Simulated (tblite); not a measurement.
Compound: C5H5N3 (charge -1 and doublet state).
Cartesian coordinates in Å at the GFN2-xTB level; atoms count from 1:
```xyz
13
C5H5N3 angstrom
N      0.5294    2.2578   -1.6389
C      0.4393    1.2437   -1.0650
C      0.2325    0.0528   -0.4177
C      1.2338   -0.6566    0.2835
C      2.5433   -0.2931    0.4137
N      3.6736   -0.0401    0.5721
C     -1.1880   -0.4441   -0.3673
N     -1.9886    0.1188    0.7411
H      0.9469   -1.5912    0.7598
H     -1.2068   -1.5338   -0.2404
H     -1.7229   -0.1936   -1.2911
H     -1.4828   -0.0500    1.6091
H     -2.0141    1.1298    0.6232
```

Level: GFN2-xTB in tblite, geometry and Hessian alike; calculated harmonic values, unscaled, isolated species. This tight-binding method is rough: wavenumbers can miss measured ones by several per cent, in bad cases by 10 to 20. One conformer, not necessarily the lowest. Open shells enter through the occupations alone, without spin polarisation, and single modes of such species can be off by tens of per cent.

Harmonic wavenumbers (cm⁻¹): 34.4, 93.0, 102.8, 191.8, 214.0, 290.8, 353.2, 381.3, 427.2, 488.3, 506.8, 588.5, 636.9, 799.1, 873.5, 979.9, 1071.9, 1080.3, 1134.0, 1164.9, 1301.6, 1312.7, 1355.5, 1478.0, 1484.4, 1582.9, 2229.3, 2277.4, 2902.1, 2918.6, 2969.4, 3342.1, 3369.4.

A = 3034, B = 1406, C = 1037 MHz; mass 107.048 u (most abundant isotopes); point group C1, symmetry number 1; spin multiplicity 2.

**Question.** What is the zero-point energy?

**Answer.** ½Σν̃ = 19968 cm⁻¹ = 57.09 kcal/mol.

**Question.** Entropy at 350 K, 1 bar (ideal gas, RRHO, classical rotation)?

**Answer.** Translation 40.74, rotation 29.15, vibration 28.33, spin (R ln 2) 1.38: S = 99.6 cal/(mol K).

**Question.** And Cp and H(350 K) − H(0)?

**Answer.** Cp = 34.70 cal/(mol K), of which vibrations give 26.75 (their classical limit is 33 R = 65.6); H(350 K) − H(0) = 7.81 kcal/mol without the zero-point energy, 5.03 from vibrations.

**Question.** Which modes carry the vibrational entropy at 350 K?

**Answer.** 34.4 cm⁻¹: 5.88; 93.0 cm⁻¹: 3.91; 102.8 cm⁻¹: 3.71; 191.8 cm⁻¹: 2.51; 214.0 cm⁻¹: 2.30; 290.8 cm⁻¹: 1.75 cal/(mol K); the other 27 give 8.27 together.

**Question.** Blend soft modes into free rotors: weight 1/[1 + (100 cm⁻¹/ν̃)⁴] for the oscillator and the rest for a rotor with moment μB/(μ + B), μ = h/(8π²ν), B = 10⁻⁴⁴ kg m². What vibrational entropy results?

**Answer.** 25.74 cal/(mol K) in place of 28.33, which changes −T·S at 350 K by +0.91 kcal/mol.

**Question.** What must be added to the electronic energy to get the Gibbs energy at 350 K and 1 bar?

**Answer.** ZPE + [H(350 K) − H(0)] − T·S = 57.09 + 7.81 − 34.86 = 30.04 kcal/mol.

**Question.** How do the functions run with temperature in this model?

**Answer.** 
```
T (K)  S (cal/(mol K))  Cp (cal/(mol K))  H − H(0) (kcal/mol)  G − H(0) (kcal/mol)  ln q(vib)
  100             68.9              16.8                 1.23                -5.66       1.65
  200             83.1              24.9                 3.32               -13.30       3.83
  300             94.5              31.6                 6.15               -22.19       5.98
  500            113.4              42.5                13.63               -43.05      10.03
  800            135.8              52.9                28.08               -80.56      15.50
 1000            148.1              57.5                39.14              -108.98      18.77
```

q(vib) and H(0) count from the zero-point level.

Hindered rotation and anharmonicity are outside this model. Other conformers, if any are populated, would add a mixing term that is left out. The structure is chiral; the term R ln 2 for an equal mix with its mirror image is left out.

Hardware: one thread of an Arm Neoverse V1, no GPU (shared host). Cost: 0.33 s wall. This covers the Hessian and the dipole derivatives.
